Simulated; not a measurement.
`O[SiH](F)S`. Total charge 0; spin multiplicity 1.

Cartesian coordinates in Å:
```
O -1.543 0.618 -0.090
Si -0.095 -0.037 -0.424
F -0.131 -1.631 -0.391
S 1.300 0.592 1.048
H -1.873 0.567 0.809
H 0.237 0.358 -1.801
H 2.105 -0.466 0.850
```

Task: What are the harmonic wavenumbers in cm⁻¹ at PBE0-D4/def2-TZVP (finite differences of forces, unscaled)? (An estimate is asked.)

Result: The calculation gave: 144, 203, 258, 325, 352, 527, 712, 781, 840, 854, 896, 982, 2299, 2712, 3914.

Task: Is this a minimum?

Result: Yes, all 15 modes are real.

Task: Give the ideal-gas thermochemistry at 298.15 K and 1 bar (rigid rotor, harmonic oscillator; point group C1, symmetry number 1).

Result: Zero-point energy 94.5 kJ/mol; H(298) − E = 112.4 kJ/mol; entropy 320.2 J/(mol·K), of which translation 166.1, rotation 109.5, vibration 44.6; G(298) − E = 17.0 kJ/mol.

Task: And at 400, 500, 600, 800 and 1000 K?

Result: 
```json
{"T (K)": "400", "H − E (kJ/mol)": "122.3", "S (J/mol/K)": "348.4", "G − E (kJ/mol)": "-17.1"}
{"T (K)": "500", "H − E (kJ/mol)": "133.0", "S (J/mol/K)": "372.4", "G − E (kJ/mol)": "-53.2"}
{"T (K)": "600", "H − E (kJ/mol)": "144.5", "S (J/mol/K)": "393.3", "G − E (kJ/mol)": "-91.5"}
{"T (K)": "800", "H − E (kJ/mol)": "169.1", "S (J/mol/K)": "428.6", "G − E (kJ/mol)": "-173.8"}
{"T (K)": "1000", "H − E (kJ/mol)": "195.2", "S (J/mol/K)": "457.8", "G − E (kJ/mol)": "-262.5"}
```

Wall times of runs on this molecule (7 atoms): PBE0-D4/def2-TZVP relaxation, 28 s; PBE0-D4/def2-TZVP vibrational analysis, 82 s. They ran on 2 threads of Arm Neoverse V2. The hosts were shared, and the program was a development build.
